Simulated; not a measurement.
C2H7NOSi can be A, `N/C([SiH3])=C\O`, or B, `C[Si@H]1O[C@@H]1N`.

Computed with an electronic-structure code on PBE0-D4/def2-TZVP structures; ΔE is electronic, products minus reactants. CBS: MP2 limit from def2 TZ/QZ plus the TZ coupled-cluster correction, frozen cores. Functionals use def2-TZVPP. B3LYP here is the variant with VWN-RPA as its local correlation; programs differ in this. One conformer a species, not always the lowest.

Question: Which is lower in electronic energy at CCSD(T)/CBS, and by how much? (Estimate.)

Answer: Computed: B, by 16.6 kcal/mol.

Question: Give E(B) − E(A) in kcal/mol with HF/def2-TZVPP, B3LYP-D4, ωB97M-V, MP2/def2-TZVPP, PBE-D4, CCSD/def2-TZVPP, PBE0-D4. (An estimate is asked.)

Answer: Computed: HF/def2-TZVPP -11.5, B3LYP-D4 -14.6, ωB97M-V -17.0, MP2/def2-TZVPP -18.2, PBE-D4 -16.2, CCSD/def2-TZVPP -15.8, PBE0-D4 -16.4. None reverses the order clearly.

Largest T1 diagnostic: 0.013.

In def2-TZVPP, CCSD(T) changes the Hartree–Fock value by −4.2 kcal/mol (the triples alone add +0.0 kcal/mol) and MP2 changes it by −6.7 kcal/mol.

Wall times of runs on species here (12 atoms): PBE-D4/def2-TZVPP single point (2 runs), 1.6 to 2.7 s each; CCSD(T)/def2-TZVPP single point (2 runs), 43 s to 3.2 min each. They ran on 4 threads of Arm Neoverse V1 (where recorded). Some hosts were shared, so the times are rough. The program was a development build.
